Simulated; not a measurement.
Other settings, tried on cis-Ni(H2O)2(acac)2 (C₁₀H₁₈NiO₆).

```yaml
crystal:
  periodic: [false, false, false]
  atoms:
    - {symbol: Ni, position_ang: [0.838853, 0.028250, 0.691925]}
    - {symbol: O, position_ang: [0.938417, -0.440230, 2.905279]}
    - {symbol: H, position_ang: [0.907668, -1.364182, 2.548279]}
    - {symbol: H, position_ang: [-0.009017, -0.220091, 3.014518]}
    - {symbol: O, position_ang: [2.954219, 0.468240, 1.044400]}
    - {symbol: H, position_ang: [2.860066, 0.337513, 2.011529]}
    - {symbol: H, position_ang: [2.713376, 1.419075, 0.941451]}
    - {symbol: O, position_ang: [-1.142587, -0.052450, 0.963494]}
    - {symbol: C, position_ang: [-1.904413, 0.940802, 0.694312]}
    - {symbol: C, position_ang: [-3.382731, 0.614570, 0.617290]}
    - {symbol: C, position_ang: [-1.485507, 2.277294, 0.477169]}
    - {symbol: C, position_ang: [-0.156376, 2.753655, 0.581731]}
    - {symbol: C, position_ang: [0.123313, 4.227475, 0.379714]}
    - {symbol: O, position_ang: [0.862272, 2.027676, 0.851969]}
    - {symbol: H, position_ang: [-4.018825, 1.505743, 0.462283]}
    - {symbol: H, position_ang: [-3.550695, -0.101876, -0.213901]}
    - {symbol: H, position_ang: [-3.695195, 0.095281, 1.546474]}
    - {symbol: H, position_ang: [-2.264781, 3.015625, 0.244063]}
    - {symbol: H, position_ang: [-0.793446, 4.825672, 0.224041]}
    - {symbol: H, position_ang: [0.789822, 4.351633, -0.499476]}
    - {symbol: H, position_ang: [0.675748, 4.624400, 1.256109]}
    - {symbol: O, position_ang: [0.983528, -1.956677, 0.800749]}
    - {symbol: C, position_ang: [0.763344, -2.727955, -0.201213]}
    - {symbol: C, position_ang: [0.724249, -4.207877, 0.114462]}
    - {symbol: C, position_ang: [0.574607, -2.295206, -1.531074]}
    - {symbol: C, position_ang: [0.610046, -0.949363, -1.991447]}
    - {symbol: C, position_ang: [0.457127, -0.687469, -3.477652]}
    - {symbol: O, position_ang: [0.774491, 0.091478, -1.274673]}
    - {symbol: H, position_ang: [0.531572, -4.834074, -0.775891]}
    - {symbol: H, position_ang: [1.688493, -4.513305, 0.571236]}
    - {symbol: H, position_ang: [-0.062804, -4.402123, 0.872607]}
    - {symbol: H, position_ang: [0.406973, -3.073934, -2.287450]}
    - {symbol: H, position_ang: [0.187381, -1.593094, -4.052228]}
    - {symbol: H, position_ang: [1.411308, -0.282073, -3.876413]}
    - {symbol: H, position_ang: [-0.310484, 0.097585, -3.633665]}
basis:
  gaussian: {orbitals: 6-31G, final_grid: {core_spheres: 8, valence_spheres: 7, degree: 23}}
magnetization: {spin_polarized: true, initial_magnetization: 2}
hamiltonian: {xc: {name: r2SCAN50}}
scf: {omitted_lower_state_checks: [starts]}
output: {forces: true}
```

```sh
$ dft run in.yaml --threads 2 --pin off --events-out ev --progress --plain --max-ram 22528MiB --backend cuda --devices 0, --max-vram 18GiB
```

Output, abridged:

```
Functional definition: r2SCAN50
2570 factors; integrals over basis functions are off by at most 2.5e-4 eV
mean field evaluation 1: about -63935.9662 eV, gradient 7.2e1 eV
mean field evaluation 2: about -63209.4178 eV, gradient 2.9e2 eV
mean field evaluation 4: about -63937.8521 eV, gradient 7.8e1 eV
mean field evaluation 8: about -63959.6787 eV, gradient 6.2e0 eV
mean field evaluation 16: about -63959.7800 eV, gradient 1.1e-1 eV
mean field evaluation 32: about -63959.7821 eV, gradient 4.5e-3 eV
mean field evaluation 64: about -63959.7821 eV, gradient 3.6e-5 eV
mean field -63959.78209202 eV, -2350.4786383845 hartree, gradient 2.6e-6 eV, S^2 2.002369; 0 other end points of the search recorded, 0 dependent functions left out
reference -63959.78210265 eV, -2350.4786387751 hartree; 78, 76 occupied and 131, 133 virtual orbitals, 2570 factors
Total energy: -63959.78210265 eV, -2350.4786387751 hartree
Atom 0 at     0.838853     0.028250     0.691925 Å, force     0.297351    -0.001074    -0.204157 eV/Å
Atom 1 at     0.938417    -0.440230     2.905279 Å, force    -1.399845    -0.866055    -0.974533 eV/Å
Atom 2 at     0.907668    -1.364182     2.548279 Å, force     0.646189     0.348167     0.390002 eV/Å
Atom 3 at    -0.009017    -0.220091     3.014518 Å, force     0.680709     0.340326     0.350058 eV/Å
Atom 4 at     2.954219     0.468240     1.044400 Å, force    -1.177613     1.172829     1.298244 eV/Å
Atom 5 at     2.860066     0.337513     2.011529 Å, force     0.456658    -0.512706    -0.513433 eV/Å
Atom 6 at     2.713376     1.419075     0.941451 Å, force     0.495810    -0.482027    -0.566454 eV/Å
Atom 7 at    -1.142587    -0.052450     0.963494 Å, force     0.380538     0.337048     0.178947 eV/Å
Atom 8 at    -1.904413     0.940802     0.694312 Å, force    -0.573658     0.805714    -0.255271 eV/Å
Atom 9 at    -3.382731     0.614570     0.617290 Å, force    -0.193109    -0.097157    -0.027183 eV/Å
Atom 10 at    -1.485507     2.277294     0.477169 Å, force     0.019100     0.044898     0.124866 eV/Å
Atom 11 at    -0.156376     2.753655     0.581731 Å, force    -0.915393     0.398836    -0.205097 eV/Å
Atom 12 at     0.123313     4.227475     0.379714 Å, force     0.093525     0.204780    -0.044072 eV/Å
Atom 13 at     0.862272     2.027676     0.851969 Å, force    -0.082402    -0.382791     0.066692 eV/Å
Atom 14 at    -4.018825     1.505743     0.462283 Å, force     0.521161    -0.647317     0.117541 eV/Å
Atom 15 at    -3.550695    -0.101876    -0.213901 Å, force     0.151322     0.538290     0.577638 eV/Å
Atom 16 at    -3.695195     0.095281     1.546474 Å, force     0.260337     0.409841    -0.651659 eV/Å
Atom 17 at    -2.264781     3.015625     0.244063 Å, force     0.656231    -0.631009     0.193430 eV/Å
Atom 18 at    -0.793446     4.825672     0.224041 Å, force     0.668132    -0.491584     0.119923 eV/Å
Atom 19 at     0.789822     4.351633    -0.499476 Å, force    -0.498345    -0.122493     0.617733 eV/Å
Atom 20 at     0.675748     4.624400     1.256109 Å, force    -0.427082    -0.325110    -0.607624 eV/Å
Atom 21 at     0.983528    -1.956677     0.800749 Å, force    -0.077578     0.395554    -0.019184 eV/Å
Atom 22 at     0.763344    -2.727955    -0.201213 Å, force    -0.163855    -0.416582    -0.959875 eV/Å
Atom 23 at     0.724249    -4.207877     0.114462 Å, force     0.010198    -0.225927     0.092955 eV/Å
Atom 24 at     0.574607    -2.295206    -1.531074 Å, force     0.045097    -0.096251     0.083692 eV/Å
Atom 25 at     0.610046    -0.949363    -1.991447 Å, force    -0.092201    -0.702819    -0.525673 eV/Å
Atom 26 at     0.457127    -0.687469    -3.477652 Å, force     0.014398     0.059224    -0.200888 eV/Å
Atom 27 at     0.774491     0.091478    -1.274673 Å, force    -0.010210    -0.408295     0.251323 eV/Å
Atom 28 at     0.531572    -4.834074    -0.775891 Å, force     0.142197     0.508152     0.642188 eV/Å
Atom 29 at     1.688493    -4.513305     0.571236 Å, force    -0.673857     0.262968    -0.356073 eV/Å
Atom 30 at    -0.062804    -4.402123     0.872607 Å, force     0.544462     0.179079    -0.568881 eV/Å
Atom 31 at     0.406973    -3.073934    -2.287450 Å, force     0.141227     0.657528     0.629418 eV/Å
Atom 32 at     0.187381    -1.593094    -4.052228 Å, force     0.192399     0.664329     0.457774 eV/Å
Atom 33 at     1.411308    -0.282073    -3.876413 Å, force    -0.675805    -0.315072     0.336385 eV/Å
Atom 34 at    -0.310484     0.097585    -3.633665 Å, force     0.543915    -0.603293     0.151249 eV/Å
Dipole moment:    -0.575199     0.073400     0.017393 e Å
Checks for a lower state left out: starts
```

It took 17 s on 2 threads of AMD EPYC 7R13 on a shared host and a share (18 GiB) of an NVIDIA H100 80GB HBM3.

The 6-31G sets use Cartesian d functions.
